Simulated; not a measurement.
Input:

Input:
```yaml
crystal:
  periodic: [false, false, false]
  atoms:
    - {symbol: F, position_ang: [-0.00000000, -0.00000000, -1.22923556]}
    - {symbol: B, position_ang: [0.00000000, 0.00000000, 0.00000000]}
    - {symbol: F, position_ang: [0.00000000, 0.00000000, 1.22923556]}
basis:
  gaussian:
    orbitals: aug-cc-pVDZ
total_charge: 1
magnetization: {spin_polarized: false}
correlation: {method: ccsd_t, electrons: outside_noble_gas}
output: {forces: true}
```

### Question
Which total energy does the run end on?

### Answer
-223.79389 Eh (CCSD(T)/aug-cc-pVDZ). The basis has 69 functions.
